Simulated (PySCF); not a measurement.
Unrelated species, one level of theory. Method used: TDDFT PBE0/def2-SVPD, vertical, gas phase, core orbitals frozen in the response (PySCF). Geometries: GFN2-xTB; one conformer of each isolated species. Triplets are in the Tamm–Dancoff approximation.

Question: Rank by computed lowest singlet excitation energy, lowest first.
A. `C=CC1=C(C=O)OC=P1`
B. `N#CC[C@H]1C=N1`
C. `c1(ccccn1)/C=C/Cl`
D. `NC[SiH2]N[SiH3]`

Answer: A (3.50 eV), C (4.42 eV), B (5.03 eV), D (5.92 eV).

```json
{"SMILES": "C=Cc1pcoc1C=O", "S1 (eV)": "3.50", "T1 (eV)": "2.65", "LUMO (eV)": "-2.44", "HOMO (eV)": "-7.24", "first f ≥ 0.01 (nm)": "296", "gap (eV)": "4.79", "S1 mainly": "H-2→L (95%)"}
{"SMILES": "Cl/C=C/c1ccccn1", "S1 (eV)": "4.42", "T1 (eV)": "3.02", "LUMO (eV)": "-1.63", "HOMO (eV)": "-6.80", "first f ≥ 0.01 (nm)": "271", "gap (eV)": "5.17", "S1 mainly": "H-1→L (98%)"}
{"SMILES": "N#CC[C@H]1C=N1", "S1 (eV)": "5.03", "T1 (eV)": "4.23", "LUMO (eV)": "-1.30", "HOMO (eV)": "-8.37", "first f ≥ 0.01 (nm)": "182", "gap (eV)": "7.07", "S1 mainly": "H→L (99%)"}
{"SMILES": "NC[SiH2]N[SiH3]", "S1 (eV)": "5.92", "T1 (eV)": "5.63", "LUMO (eV)": "0.19", "HOMO (eV)": "-7.00", "first f ≥ 0.01 (nm)": "193", "gap (eV)": "7.19", "S1 mainly": "H→L (79%)"}
```

H and L stand for HOMO and LUMO.

Timing: 4 timed runs behind this (TDDFT PBE0/def2-SVPD; inputs of 10 to 15 atoms) took 21 to 61 s of wall time each, on one thread of various Arm Neoverse and Intel Xeon processors. The hosts were shared, so the times are rough.
